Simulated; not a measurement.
The phosphorus ion P2+, configuration [Ne] 3s1.75 3p1 4f0.25 (fractional occupations, a model configuration). Calculated with a radial shooting solver on a logarithmic mesh with Libxc functionals: scalar-relativistic Kohn-Sham, PBEsol, spin-polarised, spherical densities, finite nucleus; open shells are filled with parallel spins first; Fermi nuclear charge, rms radius 3.1889 fm.

Normalised radial functions P(r) = r R(r), r in bohr:

| r | 2p up | 3s up | 3p down |
|---|---|---|---|
| 0.003337 | 0.0012 | 0.0329 | 0.0004 |
| 0.004415 | 0.0021 | 0.0428 | 0.0007 |
| 0.005842 | 0.0037 | 0.0553 | 0.0011 |
| 0.007668 | 0.0062 | 0.0704 | 0.0019 |
| 0.01015 | 0.0105 | 0.0895 | 0.0033 |
| 0.01342 | 0.0179 | 0.1123 | 0.0056 |
| 0.01776 | 0.0302 | 0.1384 | 0.0094 |
| 0.0235 | 0.0504 | 0.1666 | 0.0158 |
| 0.03109 | 0.0833 | 0.1938 | 0.0260 |
| 0.04081 | 0.1334 | 0.2145 | 0.0417 |
| 0.054 | 0.2121 | 0.2217 | 0.0662 |
| 0.07145 | 0.3279 | 0.2037 | 0.1021 |
| 0.09454 | 0.4890 | 0.1484 | 0.1515 |
| 0.1251 | 0.6965 | 0.0472 | 0.2140 |
| 0.1655 | 0.9365 | -0.0969 | 0.2832 |
| 0.2172 | 1.1658 | -0.2544 | 0.3420 |
| 0.2874 | 1.3383 | -0.3836 | 0.3677 |
| 0.3803 | 1.3772 | -0.4093 | 0.3248 |
| 0.5032 | 1.2407 | -0.2731 | 0.1858 |
| 0.6658 | 0.9505 | 0.0282 | -0.0517 |
| 0.881 | 0.5960 | 0.4133 | -0.3478 |
| 1.156 | 0.2988 | 0.7282 | -0.6132 |
| 1.53 | 0.1082 | 0.8479 | -0.7646 |
| 2.024 | 0.0260 | 0.7039 | -0.7190 |
| 2.679 | 0.0036 | 0.4087 | -0.5052 |
| 3.544 | 0.0002 | 0.1578 | -0.2552 |
| 4.652 | 0.0000 | 0.0389 | -0.0884 |
| 6.155 | 0.0000 | 0.0051 | -0.0181 |
| 8.144 | 0.0000 | 0.0003 | -0.0018 |
| 10.78 | 0.0000 | 0.0000 | -0.0001 |
| 14.26 | 0.0000 | 0.0000 | 0.0000 |
| 18.86 | 0.0000 | 0.0000 | 0.0000 |

2p up: eigenvalue -150.73 eV, 0 radial nodes, <r> = 0.484 bohr, 90 % of the charge inside 0.810 bohr. 3s up: eigenvalue -36.573 eV, 2 radial nodes at r = 0.138, 0.651 bohr, <r> = 1.72 bohr, 90 % of the charge inside 2.55 bohr. 3p down (empty): eigenvalue -24.828 eV, 1 radial node at r = 0.631 bohr, <r> = 1.94 bohr, 90 % of the charge inside 2.95 bohr.

The calculation behind this took 0.15 s on one thread (processor not recorded).
